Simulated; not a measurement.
Results of a calculation; reference values are marked as such.
Neutral argon, configuration [Ar] (the NIST ground configuration). Level of theory: non-relativistic Kohn-Sham, XLYP, spin-polarised, spherical densities, point nucleus (a radial shooting solver on a logarithmic mesh with Libxc functionals).

Unscreened Slater integrals over Kohn-Sham orbitals (hartree). They are taken over the spin-up orbitals.

integral      value
F0(3p,3p)   0.54574
F2(3p,3p)   0.26775
F0(3p,3s)   0.58816
G1(3p,3s)   0.38270
F0(3p,2p)   0.75772
F2(3p,2p)   0.12441
G0(3p,2p)  0.048347
G2(3p,2p)  0.048719
F0(3s,3s)   0.64039
F0(3s,2p)   0.85827
G1(3s,2p)  0.063046
F0(2p,2p)    2.4280
F2(2p,2p)    1.1299

The calculation behind this took 0.11 s of wall time on one thread of Arm Neoverse V2. The host was shared with other jobs, which can slow a run.
